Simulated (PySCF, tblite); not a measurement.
Isomers of C4H13Si2 (doublet state). Level: GFN2-xTB in tblite, geometry and Hessian alike; calculated harmonic values, unscaled, isolated species. The method is semi-empirical: single wavenumbers can be off by several per cent or more. Modes of hydrogen on silicon can be 10 to 20 % off. One conformer each. Open shells enter through the occupations alone, without spin polarisation, and single modes of such species can be off by tens of per cent.

Electronic energies: B3LYP/pcH-1 single points on the GFN2-xTB geometries (PySCF, gas phase).

```
                    SMILES  electronic energy, lowest = 0 (kcal/mol)
C[CH][SiH2][C@@H](C)[SiH3]                                       5.6
     CC[SiH][C@H](C)[SiH3]                                       0.0
    CC[SiH2][C@H](C)[SiH2]                                       0.0
```

Question: How do GFN2-xTB zero-point energies change the relative energies?

Answer: 
```csv
SMILES,ZPE (kcal/mol),of it from modes above 1550 cm⁻¹,electronic (kcal/mol),"with ZPE, lowest = 0 (kcal/mol)",lowest mode (cm⁻¹),rings
CC[SiH][C@H](C)[SiH3],95.0,51.1,0.0,0.0,38,0
CC[SiH2][C@H](C)[SiH2],94.9,51.2,0.0,0.0,37,0
C[CH][SiH2][C@@H](C)[SiH3],91.5,50.0,5.6,2.2,39,0
```

The zero-point energies span 3.5 kcal/mol, from `C[CH][SiH2][C@@H](C)[SiH3]` to `CC[SiH][C@H](C)[SiH3]`. The order is unchanged, ties at the printed digit aside.

Question: And how do the electronic energies of GFN2-xTB itself compare?

Answer: `CC[SiH][C@H](C)[SiH3]` 0.1; `CC[SiH2][C@H](C)[SiH2]` 0.0; `C[CH][SiH2][C@@H](C)[SiH3]` 7.7 kcal/mol, lowest = 0. Against the energies above, taken from the same isomer `CC[SiH][C@H](C)[SiH3]`, the largest difference is 2.0 kcal/mol.

Question: What do entropy and thermal enthalpy add at 298.15 K and 1 bar (rigid rotor, harmonic oscillator, one conformer each)?

Answer: 
```json
{"SMILES": "CC[SiH][C@H](C)[SiH3]", "point group": "C1", "symmetry number": "1", "S (cal/(mol K))": "103.0", "H − H(0) (kcal/mol)": "7.32", "ZPE + H − H(0) − TS (kcal/mol)": "71.6"}
{"SMILES": "CC[SiH2][C@H](C)[SiH2]", "point group": "C1", "symmetry number": "1", "S (cal/(mol K))": "102.0", "H − H(0) (kcal/mol)": "7.32", "ZPE + H − H(0) − TS (kcal/mol)": "71.9"}
{"SMILES": "C[CH][SiH2][C@@H](C)[SiH3]", "point group": "C1", "symmetry number": "1", "S (cal/(mol K))": "104.0", "H − H(0) (kcal/mol)": "7.56", "ZPE + H − H(0) − TS (kcal/mol)": "68.1"}
```

S holds R ln(2S + 1) for the spin.

Wall times with 19 atoms in the input: PySCF (3 runs), 95 s to 1.9 min each. They ran on one thread of Arm Neoverse V1 or Arm Neoverse V2. The times give a sense of scale. The hosts were shared, so the times are rough.
